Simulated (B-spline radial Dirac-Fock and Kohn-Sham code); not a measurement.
# Form factor and incoherent scattering function of No⁶⁸⁺

System: No⁶⁸⁺ in the configuration 1s2 2s2 2p6 3s2 3p6 3d10 4s2 4p4.

Model: relativistic Hartree-Fock (Dirac-Fock) wave functions, averaged over the configuration. Program: a radial atomic solver. f₀ is the Fourier transform of the spherical electron density, S the Waller-Hartree incoherent function, and s = sin θ/λ.

```
s (Å⁻¹)      f₀       S
      0  34.000   0.000
   0.05  33.986   0.015
    0.1  33.943   0.059
   0.15  33.871   0.133
    0.2  33.772   0.234
   0.25  33.645   0.364
    0.3  33.491   0.520
   0.35  33.311   0.701
    0.4  33.105   0.906
   0.45  32.874   1.133
    0.5  32.621   1.380
    0.6  32.047   1.929
    0.7  31.393   2.537
    0.8  30.671   3.189
    0.9  29.891   3.873
      1  29.065   4.574
    1.1  28.204   5.284
    1.2  27.320   5.992
    1.4  25.523   7.381
    1.6  23.743   8.710
    1.8  22.037   9.962
      2  20.438  11.134
    2.5  16.989  13.725
      3  14.257  15.894
    3.5  12.051  17.759
      4  10.230  19.417
      5   7.560  22.273
      6   6.006  24.572
```

f₀ starts at the number of electrons, 34, and has fallen to half at s ≈ 2.50 Å⁻¹. The sum of ⟨r²⟩ over the electrons is 0.7784 bohr².

Values without a named source are computed, but for edge energies of neutral atoms, which are taken from tables.
